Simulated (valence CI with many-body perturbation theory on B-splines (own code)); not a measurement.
Results of a calculation; reference values are marked as such.
## Es³⁵⁺: input, log and results

Method: valence CI with perturbative core correlation (CI+MBPT): four valence electrons over a frozen Dirac-Fock core [Kr] 4d10 4f14, a basis of 6 s, 6 p, 5 d, 3 f, 1 g functions for each j, with the one-electron correlation potential Σ1 (screened to all orders), the two-electron term Σ2, the three-electron term Σ3, Breit, model QED; selected single and double excitations, second order for the rest, scaled by the run's own slope (own B-spline code, finite nucleus).

Command, and the settings that its task file holds:

```sh
python run_cv.py task.json out
```

```
atom Es  Z=99  mass_number=252  rms_radius_fm=5.8505
core [Kr] 4d10 4f14
valence 5s2 5p2
avg = 1
basis = S
breit = 1
cap = 10000
capref = 1200
cscale = 1
de = 0.0
dress = 0
eps = 2e-08
extrap = 1
h = 0.27
hh = 1
l2 = 3
lcore = 2
maxit = 60
n2 = 5
natural = 1
nlev = 21
nno = [3, 3, 3, 2, 1]
nroot = 26
nsp = [3, 3, 2, 1, 0]
pt2 = 1
qed = 1
rpa = 1
s1 = 1
s2 = 1
s3 = 1
screen = 1
tol = 2e-05
whole = 1
```

It took 28 s on 1 thread of Intel(R) Xeon(R) Platinum 8375C CPU @ 2.90GHz (Ice Lake) (shared host).

Log. The first blocks belong to the next ion, which gives the ionisation energy. Fields: 2J, parity (1 odd), roots, reference size, generating configurations, candidates as configurations/state functions, variational space P, stored matrix elements, Davidson steps; e2 is the range of second-order energies in hartree. The first line gives the box (bohr), its intervals, the orbitals and the steps of their self-consistent field. Window is the range of levels sought, series limit the energy at which the first omitted orbital would enter, core excitation an estimate of the first excitation out of the core, left out the lowest levels not solved, and shifts from estimates the range by which levels moved from their first estimate, all in cm⁻¹.

```
rmax 4.1 intervals 58 orbitals 36 references ['5s2 5p2', '5s 5p3', '5s2 5p 5d', '5p4', '5s 5p2 5d'] scf 4 t 1.3
2J=1 par=1 roots 2 ref 34 generators 4 cand 1122/1677 P 584/855 nnz 0 it 0
2J=1 par=1 roots 2 ref 34 generators 9 cand 786/1192 P 723/1056 nnz 0 it 0
   second order: generators 15 cand 1233/1844 e2 -0.00000 -0.00000
reference levels 492, estimated 19, window 1921449 1/cm; series limit 4633968, core excitation 2401811
2J=0 par=0 roots 2 ref 27 generators 5 cand 1811/2905 P 845/1196 nnz 0 it 0
2J=0 par=0 roots 2 ref 27 generators 9 cand 2987/5408 P 1211/1801 nnz 0 it 4
   second order: generators 15 cand 3801/7073 e2 -0.00002 -0.00001
2J=2 par=0 roots 2 ref 45 generators 4 cand 2029/8428 P 1044/3192 nnz 1.4e+06 it 4
2J=2 par=0 roots 2 ref 45 generators 10 cand 3575/15919 P 1391/4346 nnz 2.2e+06 it 5
   second order: generators 16 cand 4774/22307 e2 -0.00002 -0.00002
2J=4 par=0 roots 3 ref 63 generators 9 cand 2941/15598 P 1150/3578 nnz 1.6e+06 it 4
2J=4 par=0 roots 3 ref 63 generators 17 cand 3985/24172 P 1882/6757 nnz 4.6e+06 it 5
   second order: generators 27 cand 4868/32949 e2 -0.00004 -0.00002
2J=4 par=1 roots 3 ref 71 generators 5 cand 2257/10884 P 1049/3583 nnz 1.6e+06 it 4
2J=4 par=1 roots 3 ref 71 generators 17 cand 4460/26631 P 1838/6930 nnz 4.9e+06 it 5
   second order: generators 25 cand 4787/30736 e2 -0.00004 -0.00001
2J=2 par=1 roots 2 ref 60 generators 6 cand 2235/9001 P 1271/3583 nnz 1.6e+06 it 4
2J=2 par=1 roots 2 ref 60 generators 12 cand 3411/15622 P 1622/4809 nnz 2.4e+06 it 5
   second order: generators 24 cand 5478/26039 e2 -0.00003 -0.00002
left out: unestimated 2795540, estimated 2148897, shifts from estimates -8 to 20
operators 6.0
```

The Davidson iterations converged. The settings are bad on purpose, so the numbers may not be properties of the ion.

The last digits are not significant, and no measured levels were compared; by estimate large intervals hold to a few tenths of a per cent, small ones and those within an open d or f shell to about a per cent. The list stops below the first excitations out of the core.

| Property | Result |
| --- | --- |
| Valence energy | -209.2506 hartree |
| Ionisation energy | 1320.6 eV (NIST: 1310 ± 70 eV (theoretical)) |
| Reference configurations for the orbitals | 5s2 5p2, 5s 5p3, 5s2 5p 5d, 5p4, 5s 5p2 5d |
| Radial orbitals | 36 |
| Box radius | 4.148 bohr |
| Largest variational space | 6930 |
| Lowest levels | (5s^2 5p1/2^2) J=0 0, (5s^2 5p1/2 5p3/2) J=1 900280, (5s^2 5p1/2 5p3/2) J=2 924720, (5s 5p1/2^2 5p3/2) J=2 1556600, (5s 5p1/2^2 5p3/2) J=1 1642700, (5s^2 5p3/2^2) J=2 1844200, (5s^2 5p3/2^2) J=0 1897800 cm⁻¹ |

Levels are named by their leading jj configuration (3d3/2^4 stands for four electrons in 3d with j = 3/2), which in mixed levels can hold well under half, so a name can repeat and another be missing.
